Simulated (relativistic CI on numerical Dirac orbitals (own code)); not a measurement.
Radial Dirac CI calculation of Db XLVI.

Command:

```sh
python run_levels.py task.json out
```

Input:

```
atom Db  Z=105  charge=45  electrons=60
nucleus A=268  rms_radius_fm=5.9599
hamiltonian dirac-coulomb  breit=on  qed=on  c_scale=1
orbitals kli  potential=per-configuration
slater_scale 1
correlation none
mixing on
grid step=0.0125 r_max=2.24
scf mixing=0.9 start=green max_iterations=150 tolerance=2e-08 node_fill=0.05
configurations
  [Kr] 4d10 4f14
end
```

Output:

```
SCF 1: [Kr] 4d10 4f14
 iter      energy (Ha)   residual   last orbital (Ha)
    1    -37899.680182   1.01e+01   -173.06668
    2    -38531.331570   1.98e+00    -81.97362
    3    -38563.350410   2.90e-01    -88.68324
    4    -38563.869253   2.48e-02    -86.30919
    5    -38563.879233   4.58e-04    -86.49763
    6    -38563.879308   2.86e-05    -86.50142
    7    -38563.879304   7.83e-07    -86.50120
    8    -38563.879303   1.53e-09    -86.50119
orbital energies (Ha): 3d5/2 -249.8096  4s -144.9626  4p1/2 -137.3273  4p3/2 -118.2420  4d3/2 -106.3400  4d5/2 -102.9709  4f5/2 -87.4994  4f7/2 -86.5012
configuration averages (Ha): Dirac-Coulomb, Breit, QED
  4f14                        -38563.879303   60.770834   44.267195
levels: no., configuration, term, J, E (cm-1), weight
   1 4f14                   1S   0                0.0  1.00
lowest total energy -38458.841275 Ha
end: converged
```

Against the reference input this run has: end of the grid at 2.24 bohr, SCF mixing 0.9. The reference run ends at -38458.841275 Ha with Breit and QED terms. The change (end of the grid at 2.24 bohr, SCF mixing 0.9) leaves the energy and the levels as they were.
